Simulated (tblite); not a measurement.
Computed with GFN2-xTB (tblite): harmonic, unscaled wavenumbers at the GFN2-xTB geometry, gas phase. Errors from tens to a few hundred cm⁻¹ against measured bands are possible. Modes of hydrogen on boron, silicon and sulfur can be 10 to 20 % off. One conformer each. Thermal functions are those of the rigid rotor and harmonic oscillator, without mixing of conformers.

Problem. Order these by their zero-point energy, highest first (kcal/mol).
A. `C=CCCC[SiH2]O`
B. `C#CB(N)NCC`
C. `C1CNBN1C=C`
D. `CO[C@@H]1C=N[C@@H](OC)C1`
E. `CC[C@H]1C[Si@H](O)C1`
F. `C#C[Si@@H](S)N[SiH3]`

Solution. D (103.5), E (100.2), A (97.4), C (83.1), B (81.8), F (47.4).

| SMILES | atoms | mass (u) | symmetry number | modes under 300 cm⁻¹ | ZPE (kcal/mol) | S translation (cal/(mol K)) | S rotation | S vibration | S | Cp |
| --- | --- | --- | --- | --- | --- | --- | --- | --- | --- | --- |
| CO[C@@H]1C=N[C@@H](OC)C1 | 20 | 129.08 | 1 | 8 | 103.5 | 43.1 | 30.5 | 47.4 | 121.0 | 56.7 |
| CC[C@H]1C[Si@H](O)C1 | 19 | 116.07 | 1 | 7 | 100.2 | 42.8 | 29.9 | 44.7 | 117.3 | 54.8 |
| C=CCCC[SiH2]O | 19 | 116.07 | 1 | 7 | 97.4 | 42.8 | 30.4 | 49.8 | 123.0 | 56.3 |
| C=CN1BNCC1 | 16 | 96.09 | 1 | 4 | 83.1 | 42.2 | 28.7 | 30.1 | 101.0 | 45.3 |
| C#CB(N)NCC | 16 | 96.09 | 1 | 6 | 81.8 | 42.2 | 29.7 | 42.4 | 114.3 | 48.6 |
| C#C[Si@@H](S)N[SiH3] | 13 | 132.98 | 1 | 9 | 47.4 | 43.2 | 30.9 | 52.9 | 127.0 | 49.0 |

Entropies and Cp are for 500 K and 1 bar.

Timing: 6 timed runs behind this (GFN2-xTB harmonic vibrations; inputs of 13 to 20 atoms) needed 0.34 to 2 s of wall time each (median 0.95 s), on one thread of various AMD EPYC, Arm Neoverse and Intel Xeon processors. The hosts were shared, so the times are rough.
